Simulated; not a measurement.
`[SeH][SiH]1C[SiH2]1` + `[CH3][Zn][F]` → `[F][Zn][CH2][SeH]` + `C1[SiH2][SiH2]1`  (formal exchange of groups at the Se–Si bond)

Isolated molecules relaxed with PBE0-D4/def2-TZVP; ΔE leaves out vibrations. CBS: MP2 limit from def2 TZ/QZ plus the TZ coupled-cluster correction, frozen cores. DFT in def2-TZVPP. B3LYP here is the variant with VWN-RPA as its local correlation; programs differ in this. For Se outer-core shells are correlated without core-valence functions, which leaves a few kJ/mol of doubt a bond. Scalar relativity is left out up to krypton. One conformer a species, not always the lowest.

`[SeH][SiH]1C[SiH2]1`:

Z-matrix (Å, degrees):
```
Si
C 1 1.894
Si 1 2.245 2 53.8
Se 1 2.266 2 117.3 3 -106.1
H 1 1.482 2 115.6 3 113.4
H 2 1.089 1 116.7 3 -112.0
H 2 1.088 1 117.2 3 111.8
H 3 1.482 1 121.8 2 101.1
H 3 1.481 1 121.4 2 -101.6
H 4 1.472 1 94.2 2 -76.6
```

`[CH3][Zn][F]`:

Cartesian coordinates in Å:
```
C -0.667 0.319 0.037
Zn 1.056 -0.505 -0.059
F 2.637 -1.262 -0.146
H -1.392 -0.248 -0.550
H -1.012 0.359 1.072
H -0.623 1.337 -0.354
```

`[F][Zn][CH2][SeH]`:

Cartesian coordinates in Å:
```
F -1.235 2.555 1.846
Zn -0.464 1.307 0.894
C 0.415 -0.043 -0.152
Se -0.846 -1.468 -0.582
H 0.789 0.403 -1.073
H 1.248 -0.453 0.418
H 0.092 -2.301 -1.352
```

`C1[SiH2][SiH2]1`:

Z-matrix (Å, degrees):
```
C
Si 1 1.897
Si 1 1.897 2 72.6
H 1 1.088 2 117.1 3 112.0
H 1 1.088 2 117.1 3 -112.1
H 2 1.482 1 116.2 3 -111.6
H 2 1.482 1 116.2 3 111.6
H 3 1.482 1 116.2 2 111.6
H 3 1.482 1 116.2 2 -111.6
```

```json
{"level": "PBE-D4", "ΔE (kJ/mol)": "123.6", "difference from CCSD(T)/CBS": "2.7"}
{"level": "B3LYP-D4", "ΔE (kJ/mol)": "121.2", "difference from CCSD(T)/CBS": "0.3"}
{"level": "B2PLYP", "ΔE (kJ/mol)": "119.2", "difference from CCSD(T)/CBS": "-1.7"}
{"level": "PBE", "ΔE (kJ/mol)": "121.8", "difference from CCSD(T)/CBS": "0.9"}
{"level": "r2SCAN", "ΔE (kJ/mol)": "125.3", "difference from CCSD(T)/CBS": "4.4"}
{"level": "PBE0", "ΔE (kJ/mol)": "122.9", "difference from CCSD(T)/CBS": "2.0"}
{"level": "MP2/def2-TZVPP", "ΔE (kJ/mol)": "122.2", "difference from CCSD(T)/CBS": "1.3"}
{"level": "SCS-MP2/def2-TZVPP", "ΔE (kJ/mol)": "116.4", "difference from CCSD(T)/CBS": "-4.5"}
{"level": "HF/def2-QZVPP", "ΔE (kJ/mol)": "113.4", "difference from CCSD(T)/CBS": "-7.5"}
{"level": "SCS-MP2/def2-QZVPP", "ΔE (kJ/mol)": "118.7", "difference from CCSD(T)/CBS": "-2.2"}
{"level": "CCSD(T)/CBS", "ΔE (kJ/mol)": "120.9", "difference from CCSD(T)/CBS": "0"}
```

Largest T1 diagnostic among the species: 0.016.

CCSD(T)/CBS has its own doubt, a few kJ/mol and more with outer-core shells, so smaller differences from it don't rank the levels.

Wall-clock times of runs on species here (6 to 10 atoms): PBE-D4/def2-TZVPP single point (4 runs), 0.95 to 3 s each; PBE0-D4/def2-TZVPP single point (4 runs), 0.75 to 4.2 s each; B3LYP-D4/def2-TZVPP single point (4 runs), 1.1 to 7 s each; PBE0-D4/def2-TZVP relaxation (4 runs), 5.5 to 46 s each; PBE0-D4/def2-TZVP vibrational analysis (3 runs), 15 s to 2.5 min each; CCSD(T)/def2-TZVPP single point (2 runs), 31 s to 3 min each. They ran on 2 to 4 threads of various AMD EPYC, Arm Neoverse and Intel Xeon processors (where recorded). Some hosts were shared, and the program was a development build.
